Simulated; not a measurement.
Kr II, 35 electrons, occupied as [Ar] 3d10 4s1.5 4p5 4d0.5 (fractional occupations, a model configuration).

Calculated with a radial shooting solver on a logarithmic mesh with Libxc functionals: Dirac Kohn-Sham, LDA (Slater exchange, Perdew-Wang correlation), spin-unpolarised, spherical densities, point nucleus; open shells are shared between the two j in proportion to 2j + 1.

Energy parts (hartree):
part                       energy
total                 -2785.95704
kinetic                2860.04165
electron-nucleus      -6716.82405
Hartree                1163.43376
exchange-correlation    -92.60840

Orbitals (lengths in bohr, moments of r in powers of bohr; <r^-3> diverges for s and p1/2; r(90%) holds 90 % of the orbital's charge):
orbital     occ.  eigenvalue (hartree)       <r^4>    <r^-3>  r(90%)    <1/r>
1s1/2          2             -519.8577  0.00001392         -  0.0743    36.72
2s1/2          2             -68.94862    0.002735         -   0.284    8.216
2p1/2          2             -62.41958    0.001868         -   0.258    8.192
2p3/2          4             -60.44502    0.002029      1426   0.263    7.907
3s1/2          2             -10.22006      0.1668         -   0.790    2.711
3p1/2          2              -7.91359      0.1880         -   0.815    2.599
3p3/2          4              -7.62216      0.2030     212.4   0.831    2.530
3d3/2          4              -3.58480      0.3009     27.68   0.906    2.285
3d5/2          6              -3.53677      0.3092     26.72   0.912    2.267
4s1/2        1.5              -1.33852       10.82         -    2.24   0.8840
4p1/2    1.66667              -0.81569       21.69         -    2.67   0.7518
4p3/2    3.33333              -0.78727       23.52     20.76    2.72   0.7347
5s1/2          0              -0.24870       690.0         -    6.35   0.2961
4d3/2        0.2              -0.17867       454.2    0.7121    5.73   0.3764
4d5/2        0.3              -0.17750       465.0    0.6856    5.77   0.3737
5p1/2          0              -0.16110        1800         -    8.08   0.2325
5p3/2          0              -0.15820        1905     2.137    8.19   0.2288
5d3/2          0              -0.06301       21200    0.1417    15.0   0.1379
5d5/2          0              -0.06277       21490    0.1376    15.0   0.1374
4f5/2          0              -0.04047       49240  0.001518    18.6  0.09465
4f7/2          0              -0.04047       49240  0.001518    18.6  0.09465

The highest occupied level is 4d5/2 at -4.830 eV. The configuration is held as typed, so some empty levels lie below it. Summed over all electrons, <r^2> = 36.84 bohr^2, which gives a Langevin (diamagnetic) susceptibility term of -29.2 x 10^-6 cm^3/mol. The density falls to 0.001 e/bohr^3 at r = 3.94 bohr.

Cost: the run behind this took 0.23 s of wall time on one thread (processor not recorded).
